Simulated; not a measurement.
Question: All-electron calculation, scalar-relativistic Kohn-Sham, LB94 model potential, spin-polarised, spherical densities, finite nucleus; open shells are filled with parallel spins first (spin-orbit coupling, left out, can overturn this in heavy ions); Fermi nuclear charge, rms radius of each element as measured or else 0.836 A^(1/3) + 0.57 fm. Program: a radial shooting solver on a logarithmic mesh with Libxc functionals. Response by self-consistent Sternheimer equations with the Hartree and adiabatic LDA kernel, the relativistic mass of each level held fixed and spin-orbit coupling left out. For heavy and open-shell atoms this level of theory can miss by tens of per cent. Rank O3+, Si, Ni, Pu+, Zn2+, Ne2+ (NIST ground configurations) by static dipole polarisability, largest first.

Answer: Pu+ 48.58, Si 39.95, Ni 34.96, Zn2+ 2.564, O3+ 1.362, Ne2+ 0.8555 bohr^3.

Run times: 6 timed runs behind this took 0.43 to 4 s of wall time each (median 1 s), on one thread (processor not recorded).
